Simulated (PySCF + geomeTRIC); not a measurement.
Species: CH₄O₃Si, SMILES `O=C(O)[SiH2]O` (charge 0, multiplicity 1).

### Question
Give a relaxed geometry from PBE0-D4/def2-TZVP (PySCF + geomeTRIC).

### Answer
One answer among several that fit: the end point of this relaxation (other conformers can exist; outside a Z-matrix the atoms follow the SMILES, hydrogens last).
Cartesian coordinates (Å) in one orientation:
```xyz
9

O      1.137    -0.020     1.319
C      0.861    -0.120     0.148
O      1.777    -0.386    -0.790
Si    -0.954     0.104    -0.443
O     -1.769     0.417     0.940
H      2.636    -0.472    -0.346
H     -1.029     1.233    -1.400
H     -1.421    -1.143    -1.093
H     -1.204     0.423     1.720
```
